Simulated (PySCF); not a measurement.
Someone meant to run PySCF with HF/def2-SV(P) on NO, doublet, at a GFN2-xTB geometry.

Here is a job for PySCF.
```python
from pyscf import gto, scf

mol = gto.M(
    atom='''
N    -0.000000   -0.000000   -0.616255
O     0.000000    0.000000    0.539223
''',
    basis='def2-sv(p)',
    charge=0,
    spin=2,
    verbose=4,
)

mf = scf.UHF(mol)
mf.kernel()
mf.analyze()
```

What the program printed (banner, timings and long lists left out):

```
Traceback (most recent call last):
  File "input.py", line 3, in <module>
  File "site-packages/pyscf/gto/mole.py", line 119, in M
  File "site-packages/pyscf/gto/mole.py", line 2604, in build
  File "site-packages/pyscf/gto/mole.py", line 2392, in nelec
RuntimeError: Electron number 15 and spin 2 are not consistent
Note mol.spin = 2S = Nalpha - Nbeta, not 2S+1
```

Task: Why isn't this the intended calculation, and what should change?

Result: spin was given the multiplicity 2S+1, but PySCF reads 2S. The program stops before any SCF cycle: `RuntimeError: Electron number 15 and spin 2 are not consistent`. Mend: spin=1.
```diff
     charge=0,
-    spin=2,
+    spin=1,
 )
```
The mended run converges to -129.14003 Eh.
